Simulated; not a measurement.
The numbers below are computed, except where a source is named.
The protactinium ion Pa+, configuration [Rn] 6d2 7s2 (not the ground configuration).

Level of theory: non-relativistic Kohn-Sham, PBEsol, spin-polarised, spherical densities, point nucleus; open shells are filled with parallel spins first (spin-orbit coupling, left out, can overturn this in heavy ions); relativity is left out, which matters for an element this heavy (a radial shooting solver on a logarithmic mesh with Libxc functionals).

Energy parts (hartree):
part                       energy
total                 -25005.1470
kinetic                24999.6086
electron-nucleus      -59264.4433
Hartree                 9681.0807
exchange-correlation    -421.3930

Orbitals (lengths in bohr, moments of r in powers of bohr):
| orbital | occ. | eigenvalue (hartree) | <1/r> | <r^4> | <r^2> |
|---|---|---|---|---|---|
| 1s down | 1 | -3608.254 | 90.43 | 3.428e-07 | 0.0003691 |
| 1s up | 1 | -3608.254 | 90.43 | 3.428e-07 | 0.0003691 |
| 2s up | 1 | -624.7492 | 21.43 | 0.00005377 | 0.005673 |
| 2s down | 1 | -624.7473 | 21.43 | 0.00005377 | 0.005673 |
| 2p up | 3 | -604.2345 | 21.48 | 0.00003334 | 0.004166 |
| 2p down | 3 | -604.2331 | 21.48 | 0.00003334 | 0.004166 |
| 3s up | 1 | -157.2503 | 8.426 | 0.001737 | 0.03426 |
| 3s down | 1 | -157.2494 | 8.426 | 0.001737 | 0.03426 |
| 3p up | 3 | -147.2392 | 8.391 | 0.001509 | 0.03127 |
| 3p down | 3 | -147.2383 | 8.391 | 0.001509 | 0.03127 |
| 3d up | 5 | -128.5217 | 8.341 | 0.0009662 | 0.02369 |
| 3d down | 5 | -128.5204 | 8.341 | 0.0009662 | 0.02369 |
| 4s up | 1 | -39.82810 | 3.804 | 0.03404 | 0.1549 |
| 4s down | 1 | -39.82678 | 3.804 | 0.03404 | 0.1549 |
| 4p up | 3 | -35.23330 | 3.727 | 0.03514 | 0.1557 |
| 4p down | 3 | -35.23187 | 3.727 | 0.03513 | 0.1557 |
| 4d up | 5 | -26.67179 | 3.574 | 0.03690 | 0.1552 |
| 4d down | 5 | -26.67008 | 3.574 | 0.03690 | 0.1552 |
| 4f up | 7 | -14.83820 | 3.332 | 0.03888 | 0.1481 |
| 4f down | 7 | -14.83641 | 3.332 | 0.03887 | 0.1480 |
| 5s up | 1 | -9.17429 | 1.760 | 0.6053 | 0.6586 |
| 5s down | 1 | -9.16996 | 1.760 | 0.6054 | 0.6586 |
| 5p up | 3 | -7.41003 | 1.672 | 0.7361 | 0.7199 |
| 5p down | 3 | -7.40590 | 1.671 | 0.7358 | 0.7199 |
| 5d up | 5 | -4.33447 | 1.475 | 1.214 | 0.9018 |
| 5d down | 5 | -4.33027 | 1.475 | 1.209 | 0.9008 |
| 6s up | 1 | -1.76791 | 0.7790 | 13.33 | 3.073 |
| 6s down | 1 | -1.74007 | 0.7846 | 13.06 | 3.040 |
| 6p up | 3 | -1.24674 | 0.6989 | 20.78 | 3.788 |
| 6p down | 3 | -1.21285 | 0.7045 | 20.44 | 3.749 |
| 6d up | 2 | -0.48662 | 0.5132 | 78.66 | 7.040 |
| 6d down | 0 | -0.44661 | 0.5100 | 85.53 | 7.250 |
| 7s up | 1 | -0.35503 | 0.3213 | 407.0 | 16.89 |
| 7s down | 1 | -0.33564 | 0.3104 | 454.0 | 17.82 |

The highest occupied level is 7s down at -9.133 eV. The configuration is held as typed, so some empty levels lie below it. The electron density at the nucleus is 5.435e+05 e/bohr^3. The spin density at the nucleus is -0.180 e/bohr^3 (1s -0.007, 2s -0.040, 3s -0.047, 4s 0.004, 5s 0.134, 6s -1.658, 7s 1.434). Summed over all electrons, <r^2> = 97.56 bohr^2, which gives a Langevin (diamagnetic) susceptibility term of -77.3 x 10^-6 cm^3/mol. Virial ratio -V/T = 2.00022.

Timing: the run behind this took 0.35 s of wall time on one thread (processor not recorded).
